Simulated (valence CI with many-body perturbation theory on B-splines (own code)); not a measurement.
Th¹⁸⁺: what each term of the Hamiltonian does

Calculated by relativistic CI+MBPT: four valence electrons over a frozen Dirac-Fock core [Xe] 4f14, a basis of 9 s, 9 p, 10 d, 8 f, 5 g, 3 h, 1 i functions for each j, with the one-electron correlation potential Σ1 (screened to all orders), the two-electron term Σ2, the three-electron term Σ3, Breit, model QED; selected single and double excitations, second order for the rest (own B-spline code, finite nucleus).

No measured spectrum was set against this ion. As an estimate, terms of the open shell hold to 2 to 4 % of their energy, and close levels can change places. The list stops below the first excitations out of the core. Only levels of the ground parity were solved; by the run's estimate the other parity begins above the list, which can be wrong where configurations are misplaced.

Each rung adds one term. CI alone is the Dirac-Coulomb CI over the frozen core; QED comes last and gives the full result, which names the levels. Energies are above (5d3/2^4) J=0 on the same rung, in cm⁻¹.

Levels are named by their leading jj configuration (3d3/2^4 stands for four electrons in 3d with j = 3/2), which in mixed levels can hold well under half, so a name can repeat and another be missing. Letters in brackets count levels of one name in rising energy.

| Level | CI alone | + Σ1 | + Σ2 | + Σ3 | + Breit | Full |
| --- | --- | --- | --- | --- | --- | --- |
| (5d3/2^3 5d5/2) J=1 | 52478 | 53625 | 53847 | 54148 | 53051 | 53225 |
| (5d3/2^3 5d5/2) J=2 | 74210 | 75544 | 75114 | 75223 | 73945 | 74141 |
| (5d3/2^3 5d5/2) J=4 | 75828 | 77029 | 75736 | 75653 | 74443 | 74615 |
| (5d3/2^3 5d5/2) J=3 | 81519 | 82829 | 81783 | 81693 | 80442 | 80631 |
| (5d3/2^2 5d5/2^2) J=0 [a] | 120672 | 122941 | 124166 | 124154 | 122032 | 122373 |
| (5d3/2^2 5d5/2^2) J=2 [a] | 125116 | 127273 | 127348 | 127455 | 125419 | 125741 |
| (5d3/2^2 5d5/2^2) J=4 [a] | 127254 | 129590 | 129052 | 129258 | 126976 | 127323 |
| (5d3/2^2 5d5/2^2) J=3 [a] | 129791 | 132083 | 131382 | 131379 | 129187 | 129528 |
| (5d3/2^2 5d5/2^2) J=5 | 139317 | 141656 | 139797 | 139775 | 137460 | 137803 |
| (5d3/2^2 5d5/2^2) J=1 | 141786 | 144157 | 144359 | 144300 | 142076 | 142427 |
| (5d3/2^2 5d5/2^2) J=6 | 145988 | 148361 | 145843 | 145887 | 143474 | 143819 |
| (5d3/2^2 5d5/2^2) J=3 [b] | 151483 | 153790 | 152414 | 152091 | 149879 | 150218 |
| (5d3/2^2 5d5/2^2) J=4 [b] | 152382 | 154760 | 153322 | 152812 | 150489 | 150837 |
| (5d3/2^2 5d5/2^2) J=2 [b] | 152803 | 155170 | 154441 | 154181 | 151922 | 152271 |
| (5d3/2^2 5d5/2^2) J=2 [c] | 171474 | 173875 | 174788 | 174336 | 172113 | 172465 |
| (5d3/2^2 5d5/2^2) J=4 [c] | 179041 | 181643 | 180111 | 179729 | 177288 | 177664 |
| (5d3/2^2 5d5/2^2) J=2 [d] | 197273 | 199810 | 198894 | 198065 | 195731 | 196101 |
| (5d3/2 5d5/2^3) J=4 [a] | 199431 | 202673 | 202622 | 202312 | 199163 | 199653 |
| (5d3/2 5d5/2^3) J=3 [a] | 198436 | 201845 | 202606 | 202404 | 199171 | 199682 |
| (5d3/2 5d5/2^3) J=1 [a] | 206081 | 209483 | 210751 | 210289 | 207097 | 207608 |
| (5d3/2 5d5/2^3) J=5 | 209635 | 213141 | 212442 | 212239 | 208816 | 209337 |
| (5d3/2 5d5/2^3) J=6 | 212780 | 216293 | 214724 | 214649 | 211178 | 211697 |
| (5d3/2^2 5d5/2^2) J=0 [b] | 211969 | 214882 | 216484 | 215728 | 213074 | 213502 |
| (5d3/2 5d5/2^3) J=2 [a] | 221001 | 224438 | 225246 | 224846 | 221597 | 222109 |
| (5d3/2 5d5/2^3) J=3 [b] | 225628 | 229101 | 228956 | 228276 | 224962 | 225479 |
| (5d3/2 5d5/2^3) J=0 | 244586 | 247813 | 246871 | 244894 | 241920 | 242396 |
| (5d3/2 5d5/2^3) J=1 [b] | 246623 | 250120 | 250368 | 249507 | 246295 | 246814 |
| (5d3/2 5d5/2^3) J=3 [c] | 247449 | 250980 | 250739 | 249885 | 246576 | 247098 |
| (5d3/2 5d5/2^3) J=4 [b] | 250888 | 254407 | 254196 | 253324 | 249995 | 250512 |
| (5d3/2 5d5/2^3) J=2 [b] | 256041 | 259596 | 259144 | 258002 | 254705 | 255227 |
| (5d5/2^4) J=4 | 280276 | 284858 | 287046 | 286438 | 282063 | 282752 |

**Question.** How does the ionisation energy move along the ladder, and which term matters most?

**Answer.** CI alone 422.23, + Σ1 424.35, + Σ2 425.83, + Σ3 425.85, + Breit 425.61, + QED 425.65 eV. The largest step is Σ1, 2.12 eV. NIST lists 424 ± 3 eV (theoretical).

The calculation behind this needed 2.9 min of wall time on one thread of Arm Neoverse V1. The host was shared with other jobs.
